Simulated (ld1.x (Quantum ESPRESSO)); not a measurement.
# How hard is this Ir TM potential?

ld1.x (Quantum ESPRESSO) 7.5 input, shortened:

```
&input
   title='Ir', zed=77., rel=1, dft='PZ', iswitch=3,
   config='[Xe] 4f14 5d7 6s0 6p0'
 /
 &inputp
   pseudotype=2, tm=.true., lloc=-1, rcloc=1.10,
   nlcc=.false.
 /
3
6S  1  0   0.00   0.00  1.95  1.95  0.0
5P  2  1   6.00   0.00  1.95  1.95  0.0
5D  3  2   7.00   0.00  1.25  1.25  0.0
 &test
   configts(1)='5p6 5d7 6s0 6p0'
 /
```

The pseudo-atom Hamiltonian at the reference potential is diagonalised in spherical Bessel functions j_l(qr) that vanish at 20 bohr, with q² up to the cutoff. All-electron valence levels (Ry): 6s -1.6079, 5p -5.3456, 6p -1.0484, 5d -1.8160.

Problem. How do the lowest levels (Ry) of each channel move with the cutoff, and are there ghosts?

Solution.

| cutoff (Ry) | s #1 | s #2 | s #3 | s #4 | p #1 | p #2 | p #3 | d #1 | f #1 | f #2 | Σ f·Δε (mRy) |
| --- | --- | --- | --- | --- | --- | --- | --- | --- | --- | --- | --- |
| 8 | -5.2130 | -1.5373 | -0.5635 | -0.2870 | -4.2202 | -0.8713 | -0.3670 | -1.2017 | -0.3006 | -0.1738 | 11052.5 |
| 12 | -10.3294 | -1.5783 | -0.5645 | -0.2871 | -4.9337 | -0.9746 | -0.3945 | -1.4628 | -0.3031 | -0.1759 | 4943.9 |
| 21 | -16.9213 | -1.6052 | -0.5661 | -0.2874 | -5.3211 | -1.0555 | -0.4165 | -1.7487 | -0.3061 | -0.1784 | 618.2 |
| 30 | -19.2564 | -1.6061 | -0.5673 | -0.2883 | -5.3450 | -1.0720 | -0.4216 | -1.8060 | -0.3080 | -0.1800 | 73.3 |
| 40 | -20.6795 | -1.6072 | -0.5807 | -0.3015 | -5.3452 | -1.0766 | -0.4234 | -1.8155 | -0.3093 | -0.1810 | 5.3 |
| 50 | -21.3409 | -1.6076 | -0.7614 | -0.5152 | -5.3455 | -1.0798 | -0.4247 | -1.8157 | -0.3100 | -0.1816 | 2.8 |
| 70 | -21.8255 | -1.6078 | -1.3196 | -0.5537 | -5.3456 | -1.0838 | -0.4264 | -1.8159 | -0.3107 | -0.1822 | 0.4 |
| 90 | -21.9219 | -1.6079 | -1.5437 | -0.5566 | -5.3456 | -1.0856 | -0.4271 | -1.8160 | -0.3108 | -0.1823 | 0.2 |
| 400 | -21.9451 | -1.6344 | -1.6079 | -0.5573 | -5.3456 | -1.0863 | -0.4274 | -1.8160 | -0.3109 | -0.1823 | 0.0 |

Result: ghost states, extra bound levels that the all-electron valence spectrum of the same l lacks: s at -298.6 eV, s at -22.2 eV (a true bound ghost makes a file unfit for plane-wave use); 10 mRy is reached at 40 Ry and 1 mRy at 70 Ry.

5 of 9 tests not solved or not reliable.

The calculation behind this took 2.6 s on one thread (processor not recorded).
